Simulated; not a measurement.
`[CH3][SnH]([CH3])[SiH3]` + `[GeH3][SeH]` → `[SiH3][Se][GeH3]` + `[CH3][SnH2][CH3]`  (cleavage of the Si–Sn bond)

Calculated with an electronic-structure code (gas phase, PBE0-D4/def2-TZVP geometries, no zero-point term in ΔE). CCSD(T)/CBS is the MP2 limit (def2-TZVPP, def2-QZVPP) plus CCSD(T) − MP2 in def2-TZVPP, frozen cores. Functionals use def2-TZVPP. B3LYP here is the variant with VWN-RPA as its local correlation; programs differ in this. def2 core potentials past Kr. For Ge, Se, Sn outer-core shells are correlated without core-valence functions, which leaves a few kJ/mol of doubt a bond. Scalar relativity is left out up to krypton.

```csv
level,ΔE (kJ/mol),difference from CCSD(T)/CBS
PBE-D4,-31.0,7.4
r2SCAN-D4,-37.0,1.4
PBE0-D4,-34.7,3.7
B3LYP-D4,-35.3,3.1
ωB97X-V,-38.3,0.1
ωB97M-V,-40.0,-1.6
B2PLYP,-37.1,1.3
PBE,-29.7,8.7
r2SCAN,-37.1,1.3
PBE0,-33.9,4.5
B3LYP,-32.9,5.5
HF/def2-TZVPP,-44.9,-6.5
MP2/def2-TZVPP,-42.9,-4.5
SCS-MP2/def2-TZVPP,-42.3,-3.9
CCSD/def2-TZVPP,-37.7,0.7
CCSD(T)/def2-TZVPP,-37.6,0.8
HF/def2-QZVPP,-44.8,-6.4
MP2/def2-QZVPP,-43.3,-4.9
SCS-MP2/def2-QZVPP,-42.6,-4.2
HF/CBS(def2),-44.8,-6.4
MP2/CBS(def2),-43.6,-5.2
CCSD/CBS(def2),-38.5,-0.1
CCSD(T)/CBS,-38.4,0
```

Largest T1 diagnostic among the species: 0.011.

From PBE to PBE0 (25 % exact exchange), in def2-TZVPP and without D4, ΔE moves by −4.2 kJ/mol.

CCSD(T)/CBS has its own doubt, a few kJ/mol and more with outer-core shells, so smaller differences from it don't rank the levels.

Wall times of runs on species here (6 to 14 atoms): PBE-D4/def2-TZVPP single point (4 runs), 1.1 to 1.9 s each on 2 to 4 threads, plus one NVIDIA H100 GPU for one of the runs; PBE0-D4/def2-TZVP vibrational analysis (3 runs), 59 to 96 s each on 4 threads. They ran on various AMD EPYC, Arm Neoverse and Intel Xeon processors. The hosts and some GPUs were shared, so the times are rough. The program was a development build.
